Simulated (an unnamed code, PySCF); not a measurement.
Gas-phase reaction R1 → P1, each structure at its B3LYP-D3(BJ)/def2-TZVP stationary point, reached from a drawn start; harmonic modes at that level show minima.
P1, CH4O2 (SMILES OCO) (charge 0, multiplicity 1):
```tsv
atom	x (Å)	y (Å)	z (Å)
O	-1.0448	0.5587	0.3164
C	-0.0886	-0.4028	-0.0564
O	1.1985	0.1405	-0.2184
H	-1.1009	1.2165	-0.3875
H	-0.3268	-0.8640	-1.0180
H	-0.1172	-1.1557	0.7352
H	1.4797	0.5069	0.6289
```
R1, CH4O2 (SMILES C=O.O) (charge 0, multiplicity 1):
```xyz
7

C     -0.0623     0.0385     1.2689
O      1.1392     0.0692     1.2778
H     -0.6251    -0.9105     1.3423
H     -0.6739     0.9552     1.1932
O     -0.2270     0.1464    -1.5472
H     -0.2538    -0.5350    -2.2267
H      0.7029     0.2360    -1.3082
```

P less R. No zero-point or thermal terms. One arrangement of each flexible species, with no search for the lowest. No counterpoise correction.

Cores are frozen in the correlated methods. CBS: X⁻³ extrapolation of the correlation energy, Hartree–Fock from the larger set.

Programs: unnamed code (Gaussian orbitals); PySCF for the D3/D4 terms. No computed number here is a measurement.

| level | reaction energy (kJ/mol) |
|---|---|
| HF/aug-cc-pVDZ | -39.4 |
| HF/aug-cc-pVQZ | -38.5 |
| SVWN5/def2-TZVPPD | -92.8 |
| r2SCAN/def2-TZVPPD | -56.4 |
| B3LYP-D3(BJ)/def2-TZVPPD | -43.1 |
| PBE0-D4/def2-TZVPPD | -62.9 |
| wB97X-V/def2-TZVPPD | -57.2 |
| SCS-MP2/aug-cc-pVTZ | -41.0 |
| CCSD(T)/CBS(aug-cc-pVTZ, aug-cc-pVQZ) | (withheld) |

Problem. Some entries are withheld; supply them.

Solution. 
- CCSD(T)/CBS(aug-cc-pVTZ, aug-cc-pVQZ), reaction energy (kJ/mol): -47.9

The unnamed code is a quantum-chemistry and plane-wave program.
